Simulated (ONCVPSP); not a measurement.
# Varying the ONCV potential for curium

Base potential:

curium, optimised norm-conserving Vanderbilt (ONCV), made with ONCVPSP 4.0.1 (PBE, fully relativistic). Core [Xe] 4f14 5d10, reference 5f7 6s2 6p6 6d1 7s1.5 (charge +0.5). Waves: 6s+7s: rc 2.35 bohr, ncon 4, nbas 7, qcut 5.4 1/bohr, 2 projectors; 6p: rc 1.80 bohr, ncon 4, nbas 8, qcut 4.4 1/bohr, 3 projectors, debl 2.7 Ha; 6d: rc 3.20 bohr, ncon 4, nbas 9, qcut 4.9 1/bohr, 3 projectors, debl 1.6 Ha; 5f: rc 1.25 bohr, ncon 4, nbas 8, qcut 15.6 1/bohr, 3 projectors, debl 1.4 Ha. Local part: polynomial inside 1.25 bohr (lpopt 5, dvloc0 0 Ha). Core correction: Teter function fitted to the true core (icmod 2), fcfact 0.25.

Open shells are filled in proportion to 2j + 1.

All-electron outer shells of the reference configuration (PBE, scalar-relativistic, ld1.x):

```
shell  level (eV)  outermost node (bohr)  outermost maximum (bohr)
   5d     -124.10                   0.40                      0.73
   6s      -59.12                   0.72                      1.23
   6p      -29.02                   0.82                      1.49
   5f       -9.86                   0.40                      0.91
   7s       -7.12                   1.60                      3.19
   6d       -4.79                   0.98                      2.22
```

Cutoffs, loose and tight: the cutoffs (Ha) at which the residual kinetic energy of the hardest occupied pseudo-wave falls to 1 and 0.1 mHa per electron. They do not see the model core or the augmentation charge, which bear on the density cutoff. Test errors are all-electron minus pseudo excitation energies from the reference, over the configurations 5f7 6s2 6p6 6d1 7s2; 5f7 6s2 6p6 6d1 7s1; 5f7 6s2 6p6 6d1 7s0; 5f6 6s2 6p6 6d2 7s1. A dash means not determined; rows that change the core or the reference have their own tests.

A true bound ghost makes a file unfit for plane-wave use even where its test errors are small: the radial tests pick states by their node count and pass the ghost by.

| change | outcome | cutoff, loose | cutoff, tight | bound ghosts | GHOST(+) flags above zero | largest test error (meV) |
| --- | --- | --- | --- | --- | --- | --- |
| base | generated | 77 Ha | 90 Ha | s | p3/2, d5/2, p1/2, d3/2, f5/2 | -78 |
| s: qcut 3.4; p: qcut 2.8; d: qcut 3.1; f: qcut 9.9 | failed: oncvpsp_r: lschvkbb convergence ERROR, n= 4 l= 3 | – | – | – | – | – |
| s: qcut 4; p: qcut 3.3; d: qcut 3.6; f: qcut 11.6 | generated | 59 Ha | 69 Ha | s, f7/2 | p3/2, d5/2, f7/2, p1/2, d3/2, f5/2 | -101 |
| s: qcut 5; p: qcut 4.1; d: qcut 4.6; f: qcut 14.5 | generated | 72 Ha | 83 Ha | s | p3/2, d5/2, p1/2, d3/2, f5/2 | -77 |
| f: qcut 15.7 | generated | 77 Ha | 90 Ha | s | p3/2, d5/2, p1/2, d3/2, f5/2 | -78 |
| s: qcut 5.8; p: qcut 4.8; d: qcut 5.3; f: qcut 16.8 | generated | 79 Ha | 92 Ha | s | p3/2, d5/2, p1/2, d3/2 | -81 |
| s: qcut 7; p: qcut 5.7; d: qcut 6.3; f: qcut 20.1 | failed: ERROR pspot: first pseudo wave function has node, program will stop | – | – | – | – | – |
| s: qcut 8; p: qcut 6.5; d: qcut 7.2; f: qcut 23.1 | failed: ERROR pspot: first pseudo wave function has node, program will stop | – | – | – | – | – |

Task: What comes out with this change to the base: s: qcut 4.4; p: qcut 3.5; d: qcut 3.9; f: qcut 12.6?

Result: outcome: generated; cutoff, loose: 64 Ha; cutoff, tight: 72 Ha; bound ghosts: s, f5/2; GHOST(+) flags above zero: p3/2, d5/2, f7/2, p1/2, d3/2; largest test error (meV): -50.

Task: What comes out with this change to the base: s: qcut 7.4; p: qcut 6; d: qcut 6.7; f: qcut 21.3?

Result: outcome: generated; cutoff, loose: 120 Ha; cutoff, tight: 142 Ha; bound ghosts: s, f7/2, f5/2; GHOST(+) flags above zero: p3/2, d5/2, p1/2, d3/2; largest test error (meV): -117.

Task: What comes out with this change to the base: s: qcut 6.3; p: qcut 5.1; d: qcut 5.7; f: qcut 18.2?

Result: outcome: generated; cutoff, loose: 74 Ha; cutoff, tight: 113 Ha; bound ghosts: s; GHOST(+) flags above zero: p3/2, d5/2, f7/2, p1/2, d3/2, f5/2; largest test error (meV): -79.

Timing: 11 timed runs behind this (3 unconverged or failed) lasted 3.8 to 23 s of wall time each (median 22 s), on one thread (processor not recorded).
